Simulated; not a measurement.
Reactions of CH7AlBN (`CN[BH][AlH2]`).

Gas-phase electronic energies from the program, PBE0-D4/def2-TZVP geometries. CCSD(T)/CBS is the MP2 limit (def2-TZVPP, def2-QZVPP) plus CCSD(T) − MP2 in def2-TZVPP, frozen cores. This one scheme is used for every species. For Ge outer-core shells are correlated without core-valence functions, which leaves a few kJ/mol of doubt a bond. Scalar relativity is left out up to krypton. One conformer a species, not always the lowest. Close contacts that the SMILES don't draw, and that count in the energies: Al···S 2.52 Å in `C[SiH](S)[SiH2][AlH2]`.

Question: Order these by ΔE at CCSD(T)/CBS, lowest first. (Estimate.)
A. `CN[BH][AlH2]` + `C[Si]1(Cl)CC1` → `C[Si]1([AlH2])CC1` + `CNBCl`
B. `CN[BH][AlH2]` + `CCC` → `CCC[BH][AlH2]` + CH₃NH₂
C. `CN[BH][AlH2]` + `CNCO` → `O[BH][AlH2]` + `CNCNC`
D. `CN[BH][AlH2]` + H–F → `CNBF` + `[AlH3]`
E. `CN[BH][AlH2]` + `[BH2][GeH2][CH3]` → `[CH3][GeH2][BH][AlH2]` + `BNC`
F. `CN[BH][AlH2]` + `[Cl][GeH3]` → `[AlH2][BH]Cl` + `C[NH][GeH3]`
G. `CN[BH][AlH2]` + `N=C=O` → `O=C=[N][AlH2]` + `BNC`
H. `CN[BH][AlH2]` + `C[SiH](S)[SiH2]Cl` → `C[SiH](S)[SiH2][AlH2]` + `CNBCl`

Answer: G (-43.9 kcal/mol), D (-37.4 kcal/mol), H (-20.0 kcal/mol), A (-9.3 kcal/mol), E (-4.7 kcal/mol), C (+1.8 kcal/mol), F (+30.5 kcal/mol), B (+37.2 kcal/mol).

Largest T1 diagnostic: 0.018, for `N=C=O`.

Wall times of runs on species here (2 to 15 atoms): PBE0-D4/def2-TZVPP single point (23 runs), 0.15 to 6 s each; PBE0-D4/def2-TZVP vibrational analysis (19 runs), 1.2 s to 4.5 min each. They ran on 2 to 4 threads of various AMD EPYC, Arm Neoverse and Intel Xeon processors (where recorded). Some hosts were shared, so the times are rough. The program was a development build.
